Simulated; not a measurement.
Species: Fm26+. Configuration: [Xe] 4f14 5d6.

All-electron calculation, non-relativistic Kohn-Sham, LB94 model potential, spin-polarised, spherical densities, point nucleus; open shells are filled with parallel spins first (spin-orbit coupling, left out, can overturn this in heavy ions); relativity is left out, which matters for an element this heavy. Program: a radial shooting solver on a logarithmic mesh with Libxc functionals.

Energy parts (hartree):
kinetic: 31066.0912
electron-nucleus: -71778.5588
Hartree: 10156.2126
(The LB94 potential has no energy functional, so no total or exchange-correlation energy is given.)

Orbitals (lengths in bohr, moments of r in powers of bohr; r(max) is where P^2 peaks; r(90%) holds 90 % of the orbital's charge):
| orbital | occ. | eigenvalue (hartree) | r(90%) | <r^2> | <r^4> | r(max) |
|---|---|---|---|---|---|---|
| 1s up | 1 | -4424.748 | 0.0268 | 0.0003046 | 2.333e-07 | 0.01004 |
| 1s down | 1 | -4424.751 | 0.0268 | 0.0003046 | 2.333e-07 | 0.01004 |
| 2s up | 1 | -802.2615 | 0.0964 | 0.004645 | 0.00003597 | 0.05415 |
| 2s down | 1 | -802.2328 | 0.0964 | 0.004645 | 0.00003597 | 0.05415 |
| 2p up | 3 | -779.5115 | 0.0854 | 0.003401 | 0.00002216 | 0.04185 |
| 2p down | 3 | -779.4959 | 0.0854 | 0.003401 | 0.00002216 | 0.04185 |
| 3s up | 1 | -226.7600 | 0.226 | 0.02756 | 0.001120 | 0.1455 |
| 3s down | 1 | -226.7504 | 0.226 | 0.02756 | 0.001120 | 0.1455 |
| 3p up | 3 | -215.3641 | 0.218 | 0.02502 | 0.0009622 | 0.1361 |
| 3p down | 3 | -215.3485 | 0.218 | 0.02502 | 0.0009621 | 0.1361 |
| 3d up | 5 | -194.0076 | 0.195 | 0.01877 | 0.0006020 | 0.1056 |
| 3d down | 5 | -193.9737 | 0.195 | 0.01877 | 0.0006021 | 0.1056 |
| 4s up | 1 | -77.80699 | 0.462 | 0.1194 | 0.01998 | 0.3135 |
| 4s down | 1 | -77.79035 | 0.462 | 0.1195 | 0.02003 | 0.3137 |
| 4p up | 3 | -72.35554 | 0.464 | 0.1185 | 0.02008 | 0.3093 |
| 4p down | 3 | -72.33660 | 0.464 | 0.1187 | 0.02012 | 0.3095 |
| 4d up | 5 | -62.14518 | 0.464 | 0.1145 | 0.01967 | 0.2954 |
| 4d down | 5 | -62.12292 | 0.464 | 0.1146 | 0.01971 | 0.2955 |
| 4f up | 7 | -47.92467 | 0.450 | 0.1008 | 0.01708 | 0.2449 |
| 4f down | 7 | -47.90598 | 0.450 | 0.1009 | 0.01711 | 0.2449 |
| 5s up | 1 | -34.62473 | 0.871 | 0.4356 | 0.2568 | 0.6142 |
| 5s down | 1 | -34.54043 | 0.870 | 0.4336 | 0.2548 | 0.6129 |
| 5p up | 3 | -32.27033 | 0.894 | 0.4555 | 0.2832 | 0.6248 |
| 5p down | 3 | -32.18039 | 0.893 | 0.4534 | 0.2810 | 0.6233 |
| 5d up | 5 | -28.00026 | 0.944 | 0.4989 | 0.3463 | 0.6461 |
| 5d down | 1 | -27.90284 | 0.942 | 0.4965 | 0.3436 | 0.6443 |

The highest occupied level is 5d down at -759.27 eV. Spin moment in Bohr magnetons: 4.

Time and hardware: the run behind this took 0.25 s on one thread (processor not recorded).
